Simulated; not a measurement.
Stepwise reaction of `[ZnH2]` with ammonia, as a gas-phase model of exchange steps in deposition or etching. ΔE in kJ/mol; ΔG adds harmonic PBE0-D4 terms to CCSD(T)/CBS, at 1 bar.

Program: an electronic-structure code. Geometries: PBE0-D4/def2-TZVP. ΔE: electronic, gas phase. CCSD(T)/CBS adds triple-zeta CCSD(T) − MP2 to the extrapolated MP2 energy (def2 sets, frozen cores). This one scheme is used for every species. DFT in def2-TZVPP. B3LYP here is the variant with VWN-RPA as its local correlation; programs differ in this. Scalar relativity is left out up to krypton. Each species was taken in one conformer, which may not be the lowest.

| step | reaction | PBE-D4 | B3LYP-D4 | ωB97M-V | CCSD(T)/CBS | ΔG(600 K) |
| --- | --- | --- | --- | --- | --- | --- |
| 2 | `[NH2][ZnH]` + NH₃ → `[NH2][Zn][NH2]` + H₂ | 9.5 | 12.3 | 13.7 | 4.3 | 7.3 |

Task: Give the row of step 1, `[ZnH2]` + NH₃ → `[NH2][ZnH]` + H₂. (Best estimate.)

Result: Computed: 
| step | reaction | PBE-D4 | B3LYP-D4 | ωB97M-V | CCSD(T)/CBS | ΔG(600 K) |
| --- | --- | --- | --- | --- | --- | --- |
| 1 | `[ZnH2]` + NH₃ → `[NH2][ZnH]` + H₂ | -1.2 | 2.0 | 3.2 | -5.4 | -18.3 |

Task: By hand: ΔE of the 2 steps together at CCSD(T)/CBS.

Result: (-5.4) + (4.3) = -1.1 kJ/mol, or -0.6 kJ/mol a step.

In ΔE each step is higher than the one before. ΔG lies between -18.3 and 7.3 kJ/mol a step. PBE-D4 differs from CCSD(T)/CBS by 4.2 to 5.2 kJ/mol a step. Isolated molecules leave out the surface, adducts and barriers. Largest T1 diagnostic: 0.016.

Wall times of runs on species here (2 to 7 atoms): PBE0-D4/def2-TZVPP single point (5 runs), 0.05 to 1.3 s each; B3LYP-D4/def2-TZVPP single point (5 runs), 0.1 to 1.9 s each; wB97M-V/def2-TZVPP single point (5 runs), 0.15 to 4.9 s each; PBE0-D4/def2-TZVP vibrational analysis (5 runs), 0.15 to 37 s each. They ran on 2 to 4 threads of AMD EPYC 7R13 (where recorded). Some hosts were shared with other jobs. The program was a development build.
